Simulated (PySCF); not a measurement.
Compound: C3H5F3O.
SMILES with atom numbers: `[CH3:1][O:2][C@H:3]([F:4])[CH:5]([F:6])[F:7]` (hydrogens: H8, H9, H10 on C1; H11 on C3; H12 on C5)

Method: PBE0-D3(BJ)/def2-SVP geometry optimisation, gas phase (PySCF); density fitting, grid level 1; the optimiser is geomeTRIC in internal coordinates, started from a GFN2-xTB structure with every atom displaced at random (about 0.01 Å).

Geometry at step 6:
```
atom  x, y, z in Å
C1      1.7474   -0.5783    0.3739
O2      0.7497    0.3350   -0.0071
C3     -0.4817   -0.2121   -0.1805
F4     -0.5642   -0.9137   -1.3633
C5     -1.5192    0.8881   -0.2346
F6     -1.5715    1.4869    0.9790
F7     -1.1894    1.7943   -1.1620
H8      1.8618   -1.3874   -0.3661
H9      1.5319   -1.0344    1.3593
H10     2.6832   -0.0129    0.4435
H11    -0.7336   -0.9260    0.6287
H12    -2.5157    0.4779   -0.4729
```

**Question.** Give the atomic forces at this geometry.

**Answer.** 
```csv
atom,Fx (eV/Å),Fy (eV/Å),Fz (eV/Å)
C1,0.047,-0.073,0.015
O2,-0.255,-0.086,-0.045
C3,0.268,-0.150,-0.063
F4,0.045,0.021,0.083
C5,-0.095,0.142,0.266
F6,-0.010,-0.039,-0.244
F7,0.010,0.108,0.025
H8,0.024,0.044,-0.039
H9,-0.044,0.066,-0.021
H10,0.071,-0.025,-0.003
H11,-0.050,0.012,0.037
H12,-0.011,-0.020,-0.011
```

The largest, 0.32 eV/Å, acts on C5 (C3 within 3 % of it); the rms over all components is 0.103 eV/Å. The forces sum to zero within rounding, as they must for an isolated molecule in no field.

**Question.** Give the force on C5 in Eh/bohr and in nN.

**Answer.** 0.316 eV/Å ÷ 51.422 = 0.00614 Eh/bohr, and 0.316 eV/Å × 1.602 = 0.51 nN.

**Question.** How far is this geometry from the end of the optimisation?

**Answer.** 0.009 eV above it, and 0.072 Å rms away after alignment. The bonds farthest from their final lengths, with half the difference of the two atoms' forces along the bond (positive lengthens):

```
 bond  now (Å)  final (Å)  force along bond (eV/Å)
C3–C5    1.513      1.521                    +0.22
C5–F6    1.354      1.347                    -0.27
O2–C3    1.359      1.353                    -0.22
C1–O2    1.405      1.407                    +0.11
C3–F4    1.378      1.376                    -0.10
C5–F7    1.338      1.340                    +0.08
```

The angle farthest from its final value is O2–C1–H9, 111.8° against 111.1°.

What follows is the cost of the whole optimisation. The run took 68 s wall on one thread, Arm Neoverse V2 (aarch64), shared host, and the process peaked at 0.52 GiB of memory.
